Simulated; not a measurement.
The numbers below are computed, except where a source is named.
Species: the rhenium ion Re18+. Configuration: [Kr] 4d10 4f11 (the NIST ground configuration). Code: a radial shooting solver on a logarithmic mesh with Libxc functionals. Model: Dirac Kohn-Sham, BP86, spin-unpolarised, spherical densities, finite nucleus; open shells fill j = l - 1/2 first; Fermi nuclear charge, rms radius 5.3698 fm.

Normalised radial functions P(r) = r R(r) (large component), r in bohr:

r	4f7/2
0.002521	0.0000
0.002865	0.0000
0.003283	0.0000
0.003761	0.0000
0.004274	0.0000
0.004897	0.0000
0.005566	0.0000
0.006377	0.0000
0.007306	0.0000
0.008303	0.0000
0.009513	0.0001
0.01081	0.0001
0.01239	0.0002
0.01419	0.0003
0.01613	0.0006
0.01848	0.0009
0.021	0.0015
0.02406	0.0024
0.02735	0.0037
0.03133	0.0059
0.0359	0.0095
0.0408	0.0145
0.04674	0.0225
0.05312	0.0338
0.06086	0.0513
0.06973	0.0766
0.07925	0.1101
0.0908	0.1589
0.1032	0.2204
0.1182	0.3054
0.1344	0.4058
0.154	0.5351
0.1764	0.6855
0.2005	0.8412
0.2297	1.0120
0.261	1.1656
0.2991	1.3055
0.3426	1.4044
0.3894	1.4464
0.4461	1.4285
0.5071	1.3525
0.5809	1.2158
0.6656	1.0352
0.7564	0.8415
0.8667	0.6305
0.985	0.4459
1.128	0.2812
1.283	0.1646
1.469	0.0823
1.684	0.0355
1.913	0.0138
2.192	0.0042
2.491	0.0011
2.854	0.0002

4f7/2: eigenvalue -445.87 eV, 0 radial nodes, <r> = 0.507 bohr, 90 % of the charge inside 0.793 bohr.

Time and hardware: the calculation behind this took 0.17 s of wall time on one thread (processor not recorded).
